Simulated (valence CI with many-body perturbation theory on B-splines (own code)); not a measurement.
# E1 transitions of Hs77+

Calculated by relativistic CI+MBPT: three valence electrons over a frozen Dirac-Fock core [Ar] 3d10, a basis of 11 s, 11 p, 9 d, 7 f, 5 g, 2 h, 1 i functions for each j, with the one-electron correlation potential Σ1, the two-electron term Σ2, the three-electron term Σ3, Breit, model QED; selected CI, second order for the rest (own B-spline code, finite nucleus).

The last digits are not significant, and no measured levels were compared; by estimate large intervals hold to a few tenths of a per cent, small ones and those within an open d or f shell to about a per cent.

Lines 51 to 100 of 280 in falling wavelength, among levels below 2403.2 eV, chosen from the strongest by gf and those to the six lowest levels. Wavelengths and rates use the calculated energies. Electric multipoles are in the length gauge, E1 and E2 with the static RPA response of the core. Weak lines are less certain than strong ones. Lines between different terms over intervals too small for the method are left out, as are lines whose strength nearly cancels. The highest levels of a list are the least certain.

Levels are named by their leading jj configuration (3d3/2^4 stands for four electrons in 3d with j = 3/2), which in mixed levels can hold well under half, so a name can repeat and another be missing. Letters in brackets count levels of one name in rising energy.

| λ vac (Å) | Upper | Lower | A (s⁻¹) | log gf | Branch % |
| --- | --- | --- | --- | --- | --- |
| 57.51 | (4p1/2 4p3/2^2) J=3/2 | (4s 4p3/2^2) J=5/2 | 1.19e+11 | -0.63 | 0.4 |
| 57.33 | (4p1/2 4p3/2 4d5/2) J=5/2 [b] | (4s 4p3/2 4d5/2) J=7/2 [a] | 7.10e+10 | -0.68 | 0.4 |
| 57.12 | (4p1/2^2 4p3/2) J=3/2 | (4s 4p1/2 4p3/2) J=5/2 | 1.64e+11 | -0.49 | 1.8 |
| 57.12 | (4p1/2 4p3/2 4d5/2) J=7/2 [b] | (4s 4p3/2 4d5/2) J=7/2 [a] | 4.38e+10 | -0.77 | 0.3 |
| 56.84 | (4p1/2 4p3/2^2) J=5/2 | (4s 4p3/2^2) J=5/2 | 7.82e+10 | -0.64 | 0.4 |
| 56.23 | (4p1/2 4p3/2 4d5/2) J=9/2 | (4s 4p3/2 4d5/2) J=9/2 | 7.43e+10 | -0.45 | 0.7 |
| 56.17 | (4p1/2 4p3/2 4d3/2) J=5/2 [b] | (4s 4p3/2 4d3/2) J=7/2 | 1.25e+11 | -0.45 | 0.3 |
| 54.89 | (4p1/2 4p3/2 4d3/2) J=3/2 [b] | (4s 4p3/2 4d3/2) J=5/2 [a] | 7.99e+10 | -0.84 | 0.2 |
| 54.57 | (4p1/2^2 4d3/2) J=3/2 | (4s 4p1/2 4d3/2) J=3/2 [a] | 5.06e+10 | -1.04 | 12.9 |
| 53.34 | (4p1/2^2 4p3/2) J=3/2 | (4s 4p1/2 4p3/2) J=3/2 [a] | 4.32e+10 | -1.13 | 0.5 |
| 51.04 | (4s 4p1/2 4d3/2) J=3/2 [a] | (4s 4p1/2 4p3/2) J=3/2 [b] | 5.35e+10 | -1.08 | 5.5 |
| 48.05 | (4s 4p1/2 4d3/2) J=5/2 | (4s 4p1/2 4p3/2) J=3/2 [b] | 1.58e+10 | -1.48 | 12.3 |
| 47.87 | (4p1/2 4p3/2 4d3/2) J=5/2 [a] | (4p1/2 4p3/2^2) J=5/2 | 7.49e+10 | -0.81 | 0.6 |
| 47.36 | (4s 4p1/2 4d3/2) J=3/2 [a] | (4s 4p1/2 4p3/2) J=5/2 | 1.87e+10 | -1.60 | 1.9 |
| 45.59 | (4p1/2^2 4d3/2) J=3/2 | (4p1/2^2 4p3/2) J=3/2 | 9.35e+10 | -0.93 | 23.8 |
| 44.79 | (4s 4p1/2 4d3/2) J=5/2 | (4s 4p1/2 4p3/2) J=5/2 | 6.53e+10 | -0.93 | 51.1 |
| 44.73 | (4s 4p1/2 4d3/2) J=3/2 [a] | (4s 4p1/2 4p3/2) J=3/2 [a] | 1.77e+10 | -1.67 | 1.8 |
| 44.24 | (4s 4p1/2 4d3/2) J=1/2 | (4s 4p1/2 4p3/2) J=3/2 [b] | 6.02e+09 | -2.45 | 0.0 |
| 43.49 | (4s 4p1/2 4d3/2) J=3/2 [b] | (4s 4p1/2 4p3/2) J=3/2 [b] | 1.26e+10 | -1.84 | 0.0 |
| 42.43 | (4s^2 4d3/2) J=3/2 | (4s^2 4p3/2) J=3/2 | 3.70e+10 | -1.40 | 0.1 |
| 42.42 | (4s 4p1/2 4d3/2) J=5/2 | (4s 4p1/2 4p3/2) J=3/2 [a] | 1.38e+09 | -2.65 | 1.1 |
| 40.80 | (4s 4p1/2 4d3/2) J=3/2 [b] | (4s 4p1/2 4p3/2) J=5/2 | 7.04e+08 | -3.15 | 0.0 |
| 39.43 | (4s 4p1/2 4d3/2) J=1/2 | (4s 4p1/2 4p3/2) J=3/2 [a] | 1.87e+10 | -2.06 | 0.1 |
| 38.83 | (4s 4p1/2 4d3/2) J=3/2 [b] | (4s 4p1/2 4p3/2) J=3/2 [a] | 3.65e+10 | -1.48 | 0.1 |
| 37.02 | (4s 4p1/2 4f7/2) J=7/2 [b] | (4s 4p1/2 4d5/2) J=5/2 [b] | 5.42e+11 | -0.05 | 78.4 |
| 36.98 | (4s 4p1/2 4f7/2) J=5/2 | (4s 4p1/2 4d5/2) J=3/2 | 6.64e+11 | -0.09 | 73.7 |
| 36.71 | (4s 4p1/2 4f7/2) J=5/2 | (4s 4p1/2 4d5/2) J=5/2 [b] | 1.07e+11 | -0.89 | 11.9 |
| 36.58 | (4s^2 4f7/2) J=7/2 | (4s^2 4d5/2) J=5/2 | 6.92e+11 | 0.05 | 99.8 |
| 36.52 | (4p1/2^2 4f7/2) J=7/2 | (4p1/2^2 4d5/2) J=5/2 | 5.13e+11 | -0.09 | 59.7 |
| 36.49 | (4s 4p1/2 4f7/2) J=7/2 [a] | (4s 4p1/2 4d5/2) J=5/2 [a] | 6.15e+11 | -0.01 | 96.9 |
| 36.40 | (4s 4p1/2 4f7/2) J=9/2 | (4s 4p1/2 4d5/2) J=7/2 | 5.14e+11 | 0.01 | 87.3 |
| 35.97 | (4s 4p1/2 4f7/2) J=7/2 [b] | (4s 4p1/2 4d5/2) J=7/2 | 8.19e+10 | -0.90 | 11.9 |
| 30.91 | (4s 4p1/2 4d5/2) J=5/2 [a] | (4s 4p1/2 4p3/2) J=3/2 [b] | 1.98e+10 | -1.77 | 1.1 |
| 30.54 | (4s 4p3/2 4d5/2) J=3/2 [a] | (4s 4p3/2^2) J=3/2 | 7.08e+11 | -0.40 | 15.8 |
| 30.14 | (4s 4p3/2 4d5/2) J=3/2 [a] | (4s 4p3/2^2) J=1/2 | 2.22e+11 | -0.92 | 5.0 |
| 29.53 | (4p1/2 4p3/2 4d5/2) J=5/2 [a] | (4p1/2 4p3/2^2) J=5/2 | 9.03e+11 | -0.15 | 6.3 |
| 29.53 | (4s 4p1/2 4d5/2) J=5/2 [a] | (4s 4p1/2 4p3/2) J=5/2 | 5.45e+10 | -1.37 | 2.9 |
| 29.51 | (4p1/2 4p3/2 4d5/2) J=3/2 [a] | (4p1/2 4p3/2^2) J=3/2 | 9.66e+11 | -0.30 | 6.4 |
| 29.34 | (4s 4p1/2 4d5/2) J=3/2 | (4s 4p1/2 4p3/2) J=1/2 | 1.38e+12 | -0.15 | 49.3 |
| 29.29 | (4s 4p1/2 4d5/2) J=5/2 [b] | (4s 4p1/2 4p3/2) J=3/2 [b] | 1.37e+12 | 0.02 | 76.3 |
| 29.12 | (4s 4p1/2 4d5/2) J=3/2 | (4s 4p1/2 4p3/2) J=3/2 [b] | 4.03e+11 | -0.69 | 14.4 |
| 29.10 | (4s 4p1/2 4f5/2) J=5/2 [b] | (4s 4p1/2 4d3/2) J=3/2 [b] | 8.39e+11 | -0.19 | 61.6 |
| 29.04 | (4s 4p1/2 4f5/2) J=3/2 | (4s 4p1/2 4d3/2) J=3/2 [b] | 2.58e+11 | -0.88 | 15.1 |
| 28.97 | (4p1/2^2 4d5/2) J=5/2 | (4p1/2^2 4p3/2) J=3/2 | 1.51e+12 | 0.06 | 83.0 |
| 28.95 | (4p1/2 4p3/2 4d5/2) J=3/2 [b] | (4p1/2 4p3/2^2) J=1/2 | 1.54e+12 | -0.11 | 9.9 |
| 28.95 | (4s 4p3/2 4d5/2) J=5/2 [a] | (4s 4p3/2^2) J=5/2 | 1.32e+12 | 0.00 | 25.0 |
| 28.93 | (4p1/2 4p3/2 4d5/2) J=1/2 | (4p1/2 4p3/2^2) J=1/2 | 1.90e+12 | -0.32 | 15.4 |
| 28.85 | (4s 4p3/2 4d5/2) J=1/2 | (4s 4p3/2^2) J=1/2 | 2.03e+12 | -0.30 | 68.2 |
| 28.78 | (4s 4p3/2 4d5/2) J=3/2 [b] | (4s 4p3/2^2) J=3/2 | 2.78e+11 | -0.86 | 1.2 |
| 28.71 | (4s 4p1/2 4f5/2) J=3/2 | (4s 4p1/2 4d3/2) J=1/2 | 9.53e+11 | -0.33 | 55.7 |

Run time: the run behind this took 1.9 min of wall time on one thread of Arm Neoverse V1. The host was shared with other jobs, which can slow a run.
